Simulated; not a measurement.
Li, configuration [He] 2s1. Method: scalar-relativistic Kohn-Sham, LDA (Slater exchange, Perdew-Wang correlation), spin-polarised, spherical densities, point nucleus; open shells are filled with parallel spins first; computed with a radial shooting solver on a logarithmic mesh with Libxc functionals.

Radial electron density D(r) = 4 pi r^2 rho(r):

r (bohr),D(r) (e/bohr),spin D(r)
0.04429,0.2568,0.00432
0.04915,0.3072,0.00516
0.05497,0.3712,0.00623
0.06099,0.4409,0.00739
0.06822,0.5285,0.00884
0.0757,0.6224,0.0104
0.08467,0.7384,0.0123
0.09395,0.8607,0.0143
0.1051,1.008,0.0167
0.1166,1.160,0.0191
0.1304,1.339,0.0220
0.1447,1.516,0.0247
0.1619,1.717,0.0277
0.1811,1.923,0.0307
0.2009,2.112,0.0332
0.2247,2.306,0.0356
0.2493,2.469,0.0372
0.2789,2.614,0.0381
0.3094,2.713,0.0380
0.3461,2.769,0.0366
0.3841,2.768,0.0341
0.4296,2.704,0.0299
0.4767,2.583,0.0249
0.5331,2.392,0.0185
0.5916,2.166,0.0122
0.6617,1.881,0.00585
0.7342,1.596,0.00120
0.8212,1.286,-0.00119
0.9112,1.012,0.000196
1.019,0.7511,0.00683
1.131,0.5509,0.0187
1.265,0.3878,0.0382
1.404,0.2854,0.0628
1.57,0.2230,0.0955
1.756,0.2004,0.133
1.948,0.2046,0.170
2.179,0.2244,0.209
2.418,0.2472,0.241
2.705,0.2673,0.265
3.001,0.2759,0.275
3.357,0.2704,0.270
3.725,0.2509,0.251
4.166,0.2167,0.217
4.623,0.1770,0.177
5.171,0.1317,0.132
5.738,0.09257,0.0926
6.418,0.05773,0.0577
7.121,0.03394,0.0339
7.965,0.01719,0.0172
8.838,0.008198,0.00820
9.885,0.003256,0.00326
10.97,0.001218,0.00122
12.27,0.0003651,0.000365
13.61,0.0001030,0.000103

D(r) has 2 maxima, at r = 0.363, 3.05 bohr, and minima at 1.81 bohr, inside which lie 2.05 electrons.

Time and hardware: the run behind this took 0.03 s of wall time on one thread (processor not recorded).
